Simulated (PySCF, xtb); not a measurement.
In(H)3(HOMe) (CH₇InO), SMILES CO.[InH3] (of its parts, which are bonded in the computed structure), neutral, multiplicity 1.

Harmonic wavenumbers (cm⁻¹) from GFN2-xTB in xtb at its own minimum, in rising order: 34, 72, 88, 200, 300, 338, 436, 559, 644, 651, 1020, 1046, 1129, 1277, 1404, 1459, 1463, 1515, 1632, 1656, 2962, 2967, 3019, 3486.

Task: What does PBE0-D3(BJ)/def2-SVP run with PySCF give at its own minimum? (The exact figures need the calculation; the answer reports its results.)

Result: 32, 100, 129, 241, 342, 375, 467, 610, 616, 641, 1084, 1105, 1178, 1352, 1466, 1475, 1484, 1744, 1759, 1780, 3048, 3142, 3186, 3878. Paired by order, the mean absolute difference is 81 cm⁻¹ and the zero-point energies are 42.0 and 44.6 kcal/mol.
